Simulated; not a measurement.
All-electron atom: Rf III in [Rn] 5f14 7s2.

Method: Dirac Kohn-Sham, BLYP, spin-unpolarised, spherical densities, finite nucleus; Fermi nuclear charge, rms radius 5.95 fm (estimated from 0.836 A^(1/3) + 0.57 fm); computed with a radial shooting solver on a logarithmic mesh with Libxc functionals.

Energy parts (hartree):
| part | energy |
|---|---|
| total | -38713.8214 |
| kinetic | 51358.7248 |
| electron-nucleus | -103546.4004 |
| Hartree | 14080.5520 |
| exchange-correlation | -606.6979 |

Orbitals (lengths in bohr, moments of r in powers of bohr; <r^-3> diverges for s and p1/2):
orbital,occ.,eigenvalue (hartree),<r^2>,<r^4>,<r^-3>,<1/r>
1s1/2,2,-5775.194,0.0001814,9.893e-08,-,155.8
2s1/2,2,-1133.575,0.002612,0.00001250,-,40.68
2p1/2,2,-1100.203,0.001735,6.791e-06,-,40.87
2p3/2,4,-835.8595,0.002887,0.00001646,55720,26.31
3s1/2,2,-297.4094,0.01705,0.0004451,-,14.53
3p1/2,2,-281.5638,0.01506,0.0003663,-,14.49
3p3/2,4,-218.7447,0.02105,0.0006946,14610,10.61
3d3/2,4,-193.8668,0.01554,0.0004254,2632,10.51
3d5/2,6,-182.1969,0.01710,0.0005050,1864,9.848
4s1/2,2,-81.49987,0.07727,0.008541,-,6.223
4p1/2,2,-73.97830,0.07571,0.008392,-,6.126
4p3/2,4,-56.62833,0.1007,0.01469,4121,4.802
4d3/2,4,-44.81340,0.09712,0.01439,715.6,4.632
4d5/2,6,-41.81162,0.1045,0.01660,490.6,4.396
4f5/2,6,-26.24477,0.09258,0.01470,129.6,4.168
4f7/2,8,-25.39184,0.09594,0.01572,119.1,4.080
5s1/2,2,-19.80212,0.3096,0.1336,-,2.846
5p1/2,2,-16.60276,0.3266,0.1511,-,2.737
5p3/2,4,-11.94851,0.4350,0.2687,1097,2.223
5d3/2,4,-7.27656,0.5146,0.3954,165.9,2.006
5d5/2,6,-6.59715,0.5578,0.4659,111.1,1.909
5f5/2,6,-1.36911,1.027,2.062,17.58,1.430
5f7/2,8,-1.25900,1.095,2.387,15.63,1.387
6s1/2,2,-3.49511,1.458,3.047,-,1.193
6p1/2,2,-2.49553,1.770,4.631,-,1.072
6p3/2,4,-1.73268,2.590,10.04,165.8,0.8519
7s1/2,2,-0.74498,8.973,116.1,-,0.4463

The highest occupied level is 7s1/2 at -20.272 eV. The density falls to 0.001 e/bohr^3 at r = 4.26 bohr. For comparison, the ionisation energy in NIST's Atomic Spectra Database is 23.84 eV (theoretical). In exact Kohn-Sham theory the highest level is minus the ionisation energy, but local and semilocal functionals leave it too shallow, through self-interaction and a potential that decays too fast; potentials with the right tail come closer. The electron density at the nucleus is 1.72e+07 e/bohr^3. Summed over all electrons, <r^2> = 61.48 bohr^2, which gives a Langevin (diamagnetic) susceptibility term of -48.7 x 10^-6 cm^3/mol.

The run behind this took 0.18 s (wall time) on one thread (processor not recorded).
